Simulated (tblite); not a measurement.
Record of a relaxation.

Species: C6H6BF2N.
Bonds: N1–C2, C2–C3 (aromatic), C3–C4 (aromatic), C4–C5 (aromatic), C5–C6 (aromatic), C6–B7, B7–F8, B7–F9, C6–C10 (aromatic), C2–C10 (aromatic). Hydrogens: H11, H12 on N1; H13 on C3; H14 on C4; H15 on C5; H16 on C10.

Computed with GFN2-xTB (tblite), gas phase: L-BFGS steps from a force-field or distance-geometry start until the largest atomic force falls under 0.01 eV/Å. 6 of its 58 geometries are shown.

Step 0: E = -805.0594 eV, largest atomic force 3.339 eV/Å
```
atom  x, y, z in Å  |  force x, y, z in eV/Å
N1      2.542   -0.804    0.298   -1.294   0.334  -0.171
C2      1.258   -0.157    0.138    2.130  -1.464   0.410
C3      1.186    1.234    0.135   -1.297   0.472  -0.242
C4     -0.065    1.871   -0.025    0.331  -1.407   0.186
C5     -1.226    1.096   -0.143    0.541   0.786  -0.096
C6     -1.157   -0.305   -0.138   -0.333  -0.500   0.037
B7     -2.457   -1.163   -0.290   -1.473  -1.010  -0.100
F8     -2.380   -2.606   -0.267   -0.624   3.278  -0.115
F9     -3.739   -0.528   -0.438    2.741  -1.865   0.310
C10     0.093   -0.931    0.018    0.246   0.549  -0.057
H11     3.404   -0.240    0.398   -1.222  -0.750  -0.144
H12     2.605   -1.846    0.314   -0.147   1.709  -0.033
H13     2.064    1.843    0.244    0.196  -0.026   0.001
H14    -0.121    2.943   -0.031   -0.003   0.110  -0.006
H15    -2.180    1.611   -0.262    0.275  -0.345   0.047
H16     0.166   -2.010    0.038   -0.069   0.129  -0.028
```

Step 11: E = -805.8047 eV, largest atomic force 0.040 eV/Å
```
atom  x, y, z in Å  |  force x, y, z in eV/Å
N1      2.487   -0.782    0.290   -0.037   0.012  -0.007
C2      1.275   -0.170    0.150   -0.018   0.018   0.001
C3      1.178    1.226    0.133   -0.025   0.015  -0.008
C4     -0.050    1.841   -0.016   -0.007   0.007   0.006
C5     -1.204    1.091   -0.148    0.003   0.003   0.002
C6     -1.140   -0.308   -0.133   -0.001   0.016   0.004
B7     -2.428   -1.157   -0.281   -0.013  -0.012  -0.004
F8     -2.434   -2.481   -0.276    0.020   0.005   0.004
F9     -3.632   -0.629   -0.427    0.016   0.001   0.003
C10     0.106   -0.920    0.018   -0.014  -0.005  -0.004
H11     3.321   -0.235    0.389   -0.002  -0.028   0.004
H12     2.549   -1.782    0.307    0.012   0.019   0.004
H13     2.073    1.822    0.238    0.014  -0.020  -0.004
H14    -0.106    2.921   -0.028    0.009  -0.025   0.002
H15    -2.163    1.573   -0.262    0.026  -0.008  -0.002
H16     0.161   -1.999    0.032    0.018   0.002  -0.003
```

Step 23: E = -805.8053 eV, largest atomic force 0.041 eV/Å
```
atom  x, y, z in Å  |  force x, y, z in eV/Å
N1      2.483   -0.784    0.276   -0.007   0.008  -0.028
C2      1.271   -0.168    0.149    0.010   0.011  -0.025
C3      1.177    1.228    0.131    0.015  -0.001   0.013
C4     -0.051    1.845   -0.012    0.024  -0.006  -0.014
C5     -1.204    1.095   -0.147    0.007   0.023   0.017
C6     -1.143   -0.304   -0.132    0.022   0.006  -0.017
B7     -2.425   -1.159   -0.280    0.003  -0.007   0.003
F8     -2.415   -2.482   -0.272   -0.002  -0.032   0.000
F9     -3.635   -0.645   -0.426   -0.016   0.016  -0.002
C10     0.102   -0.916    0.015    0.022  -0.003   0.016
H11     3.318   -0.243    0.401   -0.030  -0.025   0.011
H12     2.538   -1.784    0.315    0.002   0.034   0.014
H13     2.079    1.816    0.230   -0.021   0.006   0.006
H14    -0.106    2.924   -0.023    0.009  -0.009  -0.001
H15    -2.160    1.580   -0.264   -0.025   0.005   0.004
H16     0.163   -1.994    0.025   -0.013  -0.027   0.003
```

Step 34: E = -805.8179 eV, largest atomic force 0.063 eV/Å
```
atom  x, y, z in Å  |  force x, y, z in eV/Å
N1      2.493   -0.796    0.153   -0.002   0.000  -0.007
C2      1.272   -0.164    0.115   -0.003  -0.011  -0.013
C3      1.180    1.230    0.118    0.033  -0.023   0.020
C4     -0.046    1.854   -0.011    0.024  -0.024  -0.017
C5     -1.205    1.111   -0.142    0.013  -0.022   0.015
C6     -1.146   -0.289   -0.133    0.012  -0.017  -0.012
B7     -2.412   -1.171   -0.276   -0.018   0.026   0.016
F8     -2.369   -2.494   -0.260   -0.002   0.011  -0.002
F9     -3.633   -0.687   -0.421   -0.039   0.025  -0.007
C10     0.099   -0.907   -0.001    0.012  -0.003   0.021
H11     3.284   -0.269    0.483   -0.016   0.003   0.019
H12     2.492   -1.776    0.381    0.016   0.028   0.012
H13     2.078    1.821    0.226    0.033  -0.003  -0.022
H14    -0.084    2.933   -0.013   -0.062  -0.001   0.010
H15    -2.160    1.602   -0.244   -0.012  -0.020  -0.006
H16     0.149   -1.987    0.015    0.012   0.030  -0.028
```

Step 46: E = -805.8213 eV, largest atomic force 0.031 eV/Å
```
atom  x, y, z in Å  |  force x, y, z in eV/Å
N1      2.505   -0.786    0.149   -0.003  -0.001   0.009
C2      1.277   -0.168    0.113    0.003   0.008  -0.009
C3      1.182    1.226    0.116   -0.002   0.012   0.000
C4     -0.047    1.845   -0.010   -0.007  -0.009  -0.009
C5     -1.201    1.094   -0.138   -0.008   0.007  -0.004
C6     -1.139   -0.305   -0.132   -0.012   0.009  -0.010
B7     -2.424   -1.161   -0.275   -0.002  -0.004   0.005
F8     -2.416   -2.485   -0.263    0.004   0.004   0.001
F9     -3.633   -0.644   -0.419    0.012   0.004   0.003
C10     0.108   -0.918   -0.003   -0.008   0.008  -0.006
H11     3.281   -0.248    0.497    0.005   0.011   0.007
H12     2.516   -1.762    0.393   -0.002  -0.016   0.006
H13     2.082    1.815    0.214    0.003   0.005  -0.005
H14    -0.105    2.924   -0.011    0.016  -0.025   0.008
H15    -2.159    1.579   -0.243   -0.005  -0.005   0.011
H16     0.166   -1.997    0.002    0.005  -0.008  -0.006
```

Step 57: E = -805.8217 eV, largest atomic force 0.008 eV/Å
```
atom  x, y, z in Å  |  force x, y, z in eV/Å
N1      2.506   -0.788    0.155   -0.002   0.003   0.000
C2      1.278   -0.169    0.107    0.001   0.003   0.003
C3      1.182    1.226    0.108    0.001   0.002   0.005
C4     -0.047    1.844   -0.012    0.000  -0.003   0.001
C5     -1.202    1.094   -0.137   -0.001   0.000  -0.002
C6     -1.139   -0.305   -0.139    0.000  -0.001  -0.001
B7     -2.424   -1.160   -0.275    0.000  -0.002   0.002
F8     -2.416   -2.484   -0.259   -0.001  -0.004  -0.001
F9     -3.632   -0.642   -0.414   -0.001   0.001   0.001
C10     0.109   -0.918   -0.013    0.002   0.001  -0.004
H11     3.277   -0.247    0.510    0.004   0.001   0.001
H12     2.514   -1.762    0.405   -0.003   0.001   0.000
H13     2.082    1.817    0.203    0.004  -0.003   0.001
H14    -0.103    2.923   -0.005   -0.001  -0.004  -0.007
H15    -2.162    1.577   -0.233   -0.001   0.006   0.004
H16     0.169   -1.996   -0.011   -0.003  -0.001  -0.003
```

Task: Summarise the path.

Result: The energy falls by 0.7623 eV from step 0 to step 57; nine tenths of that is first reached at step 4. It falls at every step. The largest force goes from 3.339 to 0.008 eV/Å. Among the bonds B7–F8 changes most, from 1.444 to 1.324 Å; the atoms move by 0.091 Å rms after alignment.

The cost below is that of the whole relaxation. Time: 0.29 s. Hardware: an Arm Neoverse V2 with one thread, no GPU, shared host with 48 logical CPUs at a one-minute load of 14.
